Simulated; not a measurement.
Program: an electronic-structure code. Geometries: PBE0-D4/def2-TZVP. ΔE: electronic, gas phase. CBS: MP2 limit from def2 TZ/QZ plus the TZ coupled-cluster correction, frozen cores. Functionals use def2-TZVPP. For Ga outer-core shells are correlated without core-valence functions, which leaves a few kJ/mol of doubt a bond. Scalar relativity is left out up to krypton. One conformer a species, not always the lowest. Close contacts that the SMILES don't draw, and that count in the energies: O···Ga 2.20 Å in `[CH3][GaH][O]CO`.

Reaction (redistribution): `[CH3][GaH][O]CO` + `CC[SiH2]N` → `C[CH2][GaH][CH3]` + `N[SiH2]OCO`

(1) Is it downhill or uphill in electronic energy at CCSD(T)/CBS, and by how much? (An estimate is asked.)

(2) What do these levels give: ωB97X-V, ωB97M-V, B2PLYP, PBE, HF/CBS(def2), MP2/CBS(def2)? (An estimate is asked.)

Largest T1 diagnostic among the species: 0.013.

Answers

(1) The program gave: Downhill: ΔE = -11.8 kJ/mol.

(2) Computed: ωB97X-V -6.8, ωB97M-V -9.0, B2PLYP -11.6, PBE -7.9, HF/CBS(def2) -20.5, MP2/CBS(def2) -13.1 kJ/mol.

In def2-TZVPP, CCSD(T) changes the Hartree–Fock value by +14.1 kJ/mol (the triples alone add +3.2 kJ/mol) and MP2 changes it by +12.8 kJ/mol.

Wall times of runs on species here (12 to 13 atoms): PBE0-D4/def2-TZVPP single point (4 runs), 2.7 to 3.9 s each; CCSD(T)/def2-TZVPP single point (4 runs), 2.2 to 5.8 min each. They ran on 4 threads of Arm Neoverse V1 (where recorded). Some hosts were shared, and the program was a development build.
